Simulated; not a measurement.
Reactions of `O[Si]([SiH3])(S)Cl`.

Computed with an electronic-structure code on PBE0-D4/def2-TZVP structures; ΔE is electronic, products minus reactants. CCSD(T)/CBS is the MP2 limit (def2-TZVPP, def2-QZVPP) plus CCSD(T) − MP2 in def2-TZVPP, frozen cores. This one scheme is used for every species. For Br, Ga outer-core shells are correlated without core-valence functions, which leaves a few kJ/mol of doubt a bond. Scalar relativity is left out up to krypton. Each species was taken in one conformer, which may not be the lowest. Close contacts that the SMILES don't draw, and that count in the energies: O···B 1.68 Å in `BCO`; Cl···B 2.33 Å in `B[Si](O)([SiH3])Cl`.

Question: Order these by ΔE at CCSD(T)/CBS, lowest first. (Best estimate.)
A. `O[Si]([SiH3])(S)Cl` + `CC[SiH2]F` → `CC[SiH](F)[SiH3]` + `O[SiH](S)Cl`
B. `O[Si]([SiH3])(S)Cl` + `CCOC=O` → `C[Si](O)([SiH3])Cl` + `O=COCS`
C. `O[Si]([SiH3])(S)Cl` + `BCO` → `B[Si](O)([SiH3])Cl` + `OCS`
D. `O[Si]([SiH3])(S)Cl` + `C=C(N)Br` → `C=C(Br)N[SiH3]` + `O[SiH](S)Cl`
E. `O[Si]([SiH3])(S)Cl` + `CO[Si](O)(O)O` → `CO[Si](O)(O)O[SiH3]` + `O[SiH](S)Cl`
F. `O[Si]([SiH3])(S)Cl` + `OBF` → `FBO[SiH3]` + `O[SiH](S)Cl`
G. `O[Si]([SiH3])(S)Cl` + `[F][Ga]([SH])[Cl]` → `[F][Ga]([SiH3])[Cl]` + `O[Si](S)(S)Cl`
H. `O[Si]([SiH3])(S)Cl` + `CNCF` → `O[SiH](S)Cl` + `CN([SiH3])CF`

Answer: E (-112.0 kJ/mol), F (-84.9 kJ/mol), D (-51.7 kJ/mol), H (-41.1 kJ/mol), G (-10.6 kJ/mol), A (+6.4 kJ/mol), B (+81.3 kJ/mol), C (+150.9 kJ/mol).

Largest T1 diagnostic: 0.015, for `O=COCS`.

Wall-clock times of runs on species here (5 to 15 atoms): PBE0-D4/def2-TZVPP single point (21 runs), 1.2 to 4.9 s each on 2 to 4 threads, plus one NVIDIA H100 GPU for one of the runs; PBE0-D4/def2-TZVP vibrational analysis (16 runs), 33 s to 4.4 min each on 2 to 4 threads, plus one NVIDIA H100 GPU for one of the runs. They ran on various AMD EPYC, Arm Neoverse and Intel Xeon processors (where recorded). Some hosts and some GPUs were shared, and the program was a development build.
